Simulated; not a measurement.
Results at the PBE0-D4/def2-TZVP geometry: size of the dipole moment (ωB97M-V/def2-TZVPP) 0.00 D; HOMO energy (PBE0/def2-TZVPP) -7.63 eV; size of the dipole moment (B3LYP/def2-TZVPP) 0.00 D.

Each molecule was computed in one conformer, which needn't be the lowest.

Problem. Which molecule gave them?
A. `[OH][In]([SH])[Cl]`
B. `[SiH3][N]([SiH3])[In]([N]([SiH3])[SiH3])[N]([SiH3])[SiH3]`
C. `[CH3][In]([F])[SeH]`
D. `[CH3][In]([F])[GeH3]`

Solution. B. The others give `[CH3][In]([F])[SeH]`: 2.94, -7.32, 2.99; `[CH3][In]([F])[GeH3]`: 3.24, -7.49, 3.26; `[OH][In]([SH])[Cl]`: 0.36, -8.10, 0.37.

B3LYP here is the variant with VWN-RPA as its local correlation; programs differ in this.

Wall times of runs on species here: PBE0-D4/def2-TZVP vibrational analysis (2 runs), 1.9 to 2.6 min each. They ran on 4 threads (processor not recorded). Development build of the program.
